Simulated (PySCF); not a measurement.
Al(SMe)3, C3H9AlS3.
Geometry (PBE0-D3(BJ)/def2-SVP, Å), atoms numbered from 1 in this order:
```xyz
16
C3H9AlS3 angstrom
Al     0.0064   -0.0028    0.0036
S      1.3598    0.9873   -1.3842
C      2.0806   -0.4367   -2.2828
H      1.7104   -1.4032   -1.9143
H      3.1715   -0.4066   -2.1642
H      1.8274   -0.3446   -3.3472
S     -1.2199    1.1814    1.3556
C     -0.7114    2.8908    0.9442
H     -0.2420    3.3415    1.8286
H     -1.6090    3.4637    0.6770
H     -0.0031    2.9332    0.1055
S     -0.1313   -2.1758    0.0406
C     -1.3780   -2.4600    1.3519
H     -0.9142   -3.0497    2.1534
H     -2.2136   -3.0268    0.9205
H     -1.7680   -1.5257    1.7781
```

Computed, not measured: PySCF, TDDFT wB97X-D/def2-SVPD, vertical, gas phase, core orbitals frozen in the response.

Transition dipole moments from the ground state, in atomic units and in the frame of the coordinates above (overall signs are arbitrary), for the states with f of 0.002 or more among the lowest 14:

```csv
state,E (eV),μx,μy,μz
S4,5.962,0.094,0.017,-0.084
S5,5.974,0.017,0.144,-0.015
S6,6.046,0.204,-0.596,-0.244
S7,6.050,0.400,0.311,-0.439
S8,6.377,0.660,-0.037,0.618
S12,6.904,-0.385,1.082,0.461
S13,6.910,-0.767,-0.600,0.772
S14,6.985,-0.260,0.016,-0.219
```

Q: What oscillator strength does each state have?

A: f = (2/3) ΔE |μ|² with ΔE in hartree (27.2114 eV).

```csv
state,|μ|² (au),|μ| (D),f
S4,0.016,0.32,0.002
S5,0.021,0.37,0.003
S6,0.456,1.72,0.068
S7,0.449,1.70,0.067
S8,0.819,2.30,0.128
S12,1.531,3.15,0.259
S13,1.545,3.16,0.262
S14,0.116,0.87,0.020
```

Q: What angle do the transition dipoles of S8 and S14 make?

A: |cos θ| = |μa·μb| / (|μa| |μb|) = 1.00, so θ ≈ 3° (taken between 0 and 90°, since the signs are arbitrary).

Q: What peak molar absorption coefficient would the strongest computed level give as a lone Gaussian band 0.3 eV wide at half height?

A: ε(max) = 2.175×10⁸ f / FWHM, with the width in cm⁻¹. S12/S13 (f summed): 2.175×10⁸ × 0.5205 / 2420 ≈ 47000 L mol⁻¹ cm⁻¹.

S6/S7 and S12/S13 coincide within about 0.01 eV; within a degenerate level the directions of the single components are arbitrary.

Time: 75 s of wall time (with the writing of density and orbital grids); peak memory 1.1 GiB. Hardware: one thread, Arm Neoverse V1 (aarch64), shared host with 32 logical CPUs at a one-minute load of 9.7.

One conformer stands for the species.
